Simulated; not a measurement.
Reactions of CH6BClOSi (`OB(Cl)C[SiH3]`).

Computed with an electronic-structure code on PBE0-D4/def2-TZVP structures; ΔE is electronic, products minus reactants. CBS: MP2 limit from def2 TZ/QZ plus the TZ coupled-cluster correction, frozen cores. This one scheme is used for every species, atoms too. Open shells (•) are unrestricted, without spin–orbit coupling. Spin–orbit coupling would lower the free atoms: a little for B, C, Cl, O, Si. Each species was taken in one conformer, which may not be the lowest.

Order these by ΔE at CCSD(T)/CBS, lowest first. (Best estimate.)
A. `OB(Cl)C[SiH3]` → `CB(Cl)[SiH2]O`
B. `OB(Cl)C[SiH3]` → B• + C• + Cl• + 6 H• + O• + Si•
C. `OB(Cl)C[SiH3]` + `[OH][AlH][SiH3]` → `[SiH3]C[O][AlH][SiH3]` + `OBCl`
D. `OB(Cl)C[SiH3]` + `BB(C)Cl` → `OB(Cl)Cl` + `BB(C)C[SiH3]`
E. `OB(Cl)C[SiH3]` → `[CH2]` (triplet) + `OB([SiH3])Cl`
F. `OB(Cl)C[SiH3]` + `C[S][AlH][Cl]` → `CSB(O)Cl` + `[SiH3][CH2][AlH][Cl]`
G. `OB(Cl)C[SiH3]` → `CB[SiH](O)Cl`
H. `OB(Cl)C[SiH3]` + CH₃OH → `COB(O)Cl` + `C[SiH3]`

H (-106.8 kJ/mol), D (+28.8 kJ/mol), F (+47.5 kJ/mol), G (+75.8 kJ/mol), A (+86.7 kJ/mol), C (+135.7 kJ/mol), E (+513.2 kJ/mol), B (+4061.0 kJ/mol).

Largest T1 diagnostic: 0.014, for `[SiH3]C[O][AlH][SiH3]`.

Wall times of runs on species here: PBE0-D4/def2-TZVP vibrational analysis (11 runs), 1.9 s to 5.2 min each. They ran on 2 to 4 threads of various AMD EPYC, Arm Neoverse and Intel Xeon processors (where recorded). Some shared hosts; development build.
